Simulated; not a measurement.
System: isocyanic acid, CHNO, charge 0, multiplicity 1. SMILES: N=C=O
Geometry from a B3LYP-D3(BJ)/def2-TZVP optimisation:
```xyz
4

N     -1.1014     0.2807     0.2471
C      0.0427    -0.0239    -0.0008
O      1.1482    -0.1990    -0.3207
H     -1.7320    -0.2289     0.8408
```
Charge 0, spin multiplicity 1.

MP2/6-31G* beside other levels, property by property. Set-up: valence correlation only; dispersion terms only where a functional's name holds one; 6-31G* and kin with 6d, 5d where marked; no spin-orbit coupling; LANL2DZ all-electron up to Ne; UHF or UKS for open shells; non-relativistic; atomisation electronic, to ground-state atoms. CBS(X,Y): correlation extrapolated as X^-3; Hartree-Fock from the larger set. The bracket is a focal-point correction in the basis named. Ab initio and DFT rows: single points at B3LYP-D3(BJ) geometries, with unscaled harmonic terms from B3LYP/6-31G* at its own minima, enthalpies of formation by atomisation with measured atoms. Anions need diffuse functions, which STO-3G, LANL2DZ, def2-SVP, cc-pVDZ and Pople sets without + lack. A UHF reference is markedly spin-contaminated in at least one set, which strains HF and MP2.

Coupled cluster is a level with limits of its own, used here on species with T1 under 0.025 (0.045 for open shells) and stable references: (a) RI-MP2/CBS(aug-cc-pVTZ,aug-cc-pVQZ)+[CCSD(T)-MP2]/aug-cc-pVTZ; (b) CCSD(T)/CBS(cc-pVTZ,cc-pVQZ).

```
property                                                                 MP2/6-31G*  HF/STO-3G  B3LYP/LANL2DZ  wB97M-V/def2-TZVPD            to compare with
-----------------------------------------------------------------------  -------------------  ------------------  ----------------------  ---------------------------  -------------------------
atomisation energy (kcal/mol)                                                          408.8               194.9                   382.2                        437.3  432.3 coupled cluster (b)
enthalpy of formation at 298 K (kcal/mol)                                               -3.0               210.9                    23.6                        -31.5  -26.5 coupled cluster (b)
deprotonation enthalpy (H-N bond) at 298 K, to [N-]=C=O + H+ (kcal/mol)                347.3               430.2                   342.4                        340.1  341.1 coupled cluster (a)
H-N bond dissociation enthalpy at 298 K, to [N]=C=O + H atom (kcal/mol)                105.8                66.7                   106.8                        109.8  111.3 coupled cluster (b)
```

As the rows show:
- atomisation energy: MP2/6-31G* lies 23.5 kcal/mol below coupled cluster.
- enthalpy of formation at 298 K: MP2/6-31G* lies 23.5 kcal/mol above coupled cluster.
- deprotonation enthalpy (H-N bond) at 298 K, to [N-]=C=O + H+: MP2/6-31G* lies 6.2 kcal/mol above coupled cluster.
- H-N bond dissociation enthalpy at 298 K, to [N]=C=O + H atom: MP2/6-31G* lies 5.5 kcal/mol below coupled cluster.

The properties are those with a value to compare with, at most eight drawn at random. No case is left out for the size of its miss. Left out are saddle points of the reference geometry, anions that the best level run finds unbound, excited spin states, species near biochemistry, cases with under five habitual levels, runs that failed or whose electronic state is in doubt, and table entries that another table contradicts.
